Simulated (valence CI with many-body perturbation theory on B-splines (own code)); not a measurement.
## E1 transitions of Rf22+

Calculated by configuration interaction combined with many-body perturbation theory (CI+MBPT): four valence electrons over a frozen Dirac-Fock core [Xe] 4f14 5d10, a basis of 7 s, 7 p, 7 d, 7 f, 4 g, 2 h functions for each j, with the one-electron correlation potential Σ1 (screened to all orders), the two-electron term Σ2, the three-electron term Σ3, Breit, model QED; selected single and double excitations, second order for the rest, scaled by the run's own slope (own B-spline code, finite nucleus).

No measured levels were compared; by estimate terms of the open shell hold to a few per cent of their energy, and close levels can change places; configurations with another count of f electrons can be misplaced by thousands of cm⁻¹. The start configuration was taken from a lighter ion of the sequence.

Lines 51 to 100 of 532 in falling wavelength, among levels below 45.013 eV, chosen from the strongest by gf and those to the six lowest levels. Wavelengths and rates use the calculated energies, so an error of 2000 cm⁻¹ moves a line at 96.14 nm by 1.9 % and its rate by three times that or more. Electric multipoles are in the length gauge, E1 and E2 with the static RPA response of the core. Weak lines are less certain than strong ones. Lines between different terms over intervals too small for the method are left out, as are lines whose strength nearly cancels. Where a level lies close to another of its J and parity, the split of strength between their lines is uncertain. The highest levels of a list are the least certain.

Levels are named by their leading jj configuration (3d3/2^4 stands for four electrons in 3d with j = 3/2), which in mixed levels can hold well under half, so a name can repeat and another be missing. Letters in brackets count levels of one name in rising energy.

```csv
λ vac (nm),Upper,Lower,A (s⁻¹),log gf,Branch %
96.14,(5f5/2 5f7/2 6s 6p1/2) J=4 [c],(5f7/2 6s^2 6p1/2) J=3,9.33e+05,-2.93,0.0
95.92,(5f5/2 5f7/2 6s 6p1/2) J=3 [b],(5f7/2 6s^2 6p1/2) J=3,4.17e+05,-3.39,0.0
95.84,(5f5/2^2 5f7/2 6s) J=6 [c],(5f5/2 5f7/2 6s^2) J=6,6.84e+05,-2.91,52.4
95.67,(5f5/2^3 5f7/2) J=4 [a],(5f5/2^2 5f7/2 6s) J=4 [c],2.51e+05,-3.51,14.2
95.52,(5f5/2 5f7/2^2 6s) J=4 [b],(5f7/2^2 6s^2) J=4,2.57e+05,-3.50,41.3
95.45,(5f5/2^3 5f7/2) J=3 [b],(5f5/2^2 5f7/2 6s) J=2 [c],5.30e+05,-3.30,15.8
95.42,(5f5/2 5f7/2^3) J=3 [a],(5f5/2 5f7/2^2 6s) J=3 [f],4.98e+05,-3.32,7.6
95.09,(5f5/2 5f7/2 6s 6p1/2) J=3 [c],(5f7/2 6s^2 6p1/2) J=4,3.80e+05,-3.44,0.0
95.02,(5f5/2^2 5f7/2 6s) J=4 [b],(5f5/2 5f7/2 6s^2) J=3,9.99e+04,-3.91,23.7
94.95,(5f5/2^3 5f7/2) J=8,(5f5/2^2 5f7/2 6s) J=7 [b],2.80e+05,-3.19,32.5
94.89,(5f5/2^2 5f7/2 6s) J=4 [b],(5f5/2 5f7/2 6s^2) J=4,6.35e+04,-4.11,15.0
94.84,(5f5/2 5f7/2^3) J=5 [a],(5f5/2 5f7/2^2 6s) J=4 [g],4.24e+05,-3.20,7.4
94.47,(5f5/2^2 5f7/2^2) J=4 [b],(5f5/2 5f7/2^2 6s) J=4 [d],3.13e+05,-3.42,9.3
94.45,(5f5/2^2 5f7/2 6s) J=5 [b],(5f5/2 5f7/2 6s^2) J=5,6.42e+04,-4.02,22.4
94.30,(5f5/2^3 5f7/2) J=5 [b],(5f5/2^2 5f7/2 6s) J=5 [d],5.20e+05,-3.12,14.2
94.05,(5f5/2^3 5f7/2) J=4 [b],(5f5/2 5f7/2^2 6s) J=5 [a],2.68e+05,-3.50,5.4
94.01,(5f5/2^2 5f7/2^2) J=5 [b],(5f5/2 5f7/2^2 6s) J=6 [c],2.16e+05,-3.50,6.4
93.97,(5f5/2^2 6s 6p1/2) J=4 [b],(5f5/2 6s^2 6p1/2) J=3,5.06e+05,-3.22,0.0
93.66,(5f5/2^4) J=2,(5f5/2^3 6s) J=3,4.94e+05,-3.49,10.6
93.23,(5f5/2^3 5f7/2) J=4 [b],(5f5/2^2 5f7/2 6s) J=4 [d],5.06e+05,-3.23,10.2
92.95,(5f5/2^2 5f7/2^2) J=2 [f],(5f7/2^3 6s) J=3 [a],8.90e+05,-3.24,4.1
92.82,(5f5/2^2 5f7/2^2) J=7 [b],(5f5/2 5f7/2^2 6s) J=6 [d],2.15e+05,-3.38,11.9
92.47,(5f5/2^3 5f7/2) J=4 [a],(5f5/2^2 5f7/2 6s) J=4 [b],3.21e+05,-3.43,18.1
91.86,(5f5/2^2 5f7/2 6s) J=4 [c],(5f5/2 5f7/2 6s^2) J=3,1.77e+05,-3.69,69.1
90.97,(5f5/2^2 5f7/2 6s) J=3 [b],(5f5/2 5f7/2 6s^2) J=3,3.54e+05,-3.51,66.0
90.16,(5f5/2^2 5f7/2^2) J=3 [f],(5f5/2 5f7/2^2 6s) J=3 [f],3.55e+05,-3.52,5.2
89.89,(5f5/2^3 5f7/2) J=3 [a],(5f5/2^2 5f7/2 6s) J=4 [c],4.34e+05,-3.43,18.0
89.59,(5f5/2^2 5f7/2^2) J=4 [b],(5f5/2 5f7/2^2 6s) J=5 [c],7.39e+05,-3.10,22.0
89.03,(5f5/2^2 5f7/2 6s) J=5 [d],(5f5/2 5f7/2 6s^2) J=6,5.16e+05,-3.17,43.6
88.85,(5f5/2^2 5f7/2^2) J=5 [b],(5f5/2 5f7/2^2 6s) J=4 [b],2.98e+05,-3.41,8.9
88.81,(5f5/2^3 5f7/2) J=3 [a],(5f5/2^2 5f7/2 6s) J=2 [b],4.21e+05,-3.46,17.5
88.67,(5f5/2^3 5f7/2) J=3 [b],(5f5/2^2 5f7/2 6s) J=3 [b],6.20e+05,-3.29,18.5
88.57,(5f5/2^3 5f7/2) J=4 [b],(5f5/2^2 5f7/2 6s) J=5 [d],3.31e+05,-3.46,6.6
88.42,(5f5/2^2 5f7/2^2) J=5 [f],(5f7/2^3 6s) J=4 [a],6.79e+05,-3.06,4.7
88.35,(5f5/2 5f7/2^3) J=3 [a],(5f5/2 5f7/2^2 6s) J=4 [f],1.02e+06,-3.08,15.6
88.31,(5f5/2^2 5f7/2 6s) J=6 [b],(5f5/2 5f7/2 6s^2) J=5,1.34e+05,-3.69,80.6
88.06,(5f5/2 5f7/2^3) J=5 [a],(5f5/2 5f7/2^2 6s) J=5 [e],3.13e+05,-3.40,5.5
87.70,(5f5/2^3 5f7/2) J=5 [b],(5f5/2^2 5f7/2 6s) J=6 [c],1.32e+06,-2.78,36.1
87.41,(5f5/2 5f7/2^2 6s) J=2 [a],(5f5/2 5f7/2 6s^2) J=1,1.31e+06,-3.12,74.5
87.22,(5f5/2^2 5f7/2 6s) J=3 [c],(5f5/2 5f7/2 6s^2) J=4,8.38e+04,-4.17,12.4
87.08,(5f5/2^3 5f7/2) J=8,(5f5/2^2 5f7/2 6s) J=8,2.68e+05,-3.29,31.1
86.96,(5f5/2^2 6s 6p1/2) J=2 [b],(5f5/2 6s^2 6p1/2) J=3,6.56e+05,-3.43,0.0
86.87,(5f5/2^2 5f7/2^2) J=7 [b],(5f5/2 5f7/2^2 6s) J=7 [c],2.32e+05,-3.40,12.8
86.83,(5f5/2 5f7/2^2 6s) J=7 [c],(5f7/2^2 6s^2) J=6,5.11e+05,-3.06,22.9
86.45,(5f5/2^2 5f7/2 6s) J=1 [b],(5f5/2^2 6s^2) J=0,2.02e+05,-4.17,21.5
85.39,(5f5/2^3 6s) J=3,(5f5/2^2 6s^2) J=2,2.29e+05,-3.76,81.9
84.97,(5f5/2^2 5f7/2^2) J=8 [c],(5f5/2 5f7/2^2 6s) J=8 [c],1.23e+06,-2.65,11.1
84.88,(5f5/2^2 5f7/2^2) J=6 [c],(5f5/2 5f7/2^2 6s) J=7 [c],2.22e+05,-3.51,6.8
84.79,(5f5/2^2 5f7/2 6s) J=2 [c],(5f5/2 5f7/2 6s^2) J=3,5.66e+05,-3.52,71.1
84.42,(5f5/2^3 5f7/2) J=4 [c],(5f5/2^2 5f7/2 6s) J=4 [d],1.06e+06,-2.99,18.5
```

Cost: the run behind this needed 6.7 min of wall time on one thread of Intel Xeon at 2.3 GHz. The host was shared with other jobs, which can slow a run.
